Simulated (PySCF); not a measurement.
**Ra⁷²⁺: ionisation energy**

Ra⁷²⁺ [Ne] 3s2 3p4 [3p1/2^2 3p3/2^2, M_J = 2] → Ra⁷³⁺ [Ne] 3s2 3p3 [3p1/2^2 3p3/2^1, M_J = 3/2], as a difference of total energies. Calculation: PySCF 2.14, in an uncontracted even-tempered set (17 s from 27 bohr⁻², ratio 2.4; 15 p from 35 bohr⁻², ratio 2.4; 4 d from 120 bohr⁻², ratio 2.6; 4 f from 180 bohr⁻², ratio 2.6); the two-component X2C-1e Hamiltonian. Correlated levels: 1s2 frozen; the 50 highest virtual spinors dropped. "Screened" scales the spin-orbit matrix elements by Boettger's factors to mimic the two-electron term; Breit and QED terms are absent.

| method | ionisation energy (eV) |
| --- | --- |
| GHF (spin-free) | 9258.7 |
| GMP2 (spin-free) | 9260.2 |
| GHF (screened spin-orbit) | 9051.0 |
| GMP2 (screened spin-orbit) | 9051.7 |

Breit and QED terms and the two-electron picture change are absent.

The spin-free rows relax to the high-spin LS determinant and lack the spin-orbit shift.

The labels give the starting determinants; with spin-orbit coupling the two ends relaxed to ⟨J²⟩ = 6.00, ⟨L²⟩ = 3.38, ⟨S²⟩ = 1.43 and ⟨J²⟩ = 3.75, ⟨L²⟩ = 2.68, ⟨S²⟩ = 1.50.

For comparison: 9040 ± 70 eV (theoretical estimate listed by NIST; NIST Atomic Spectra Database, ionization energies).
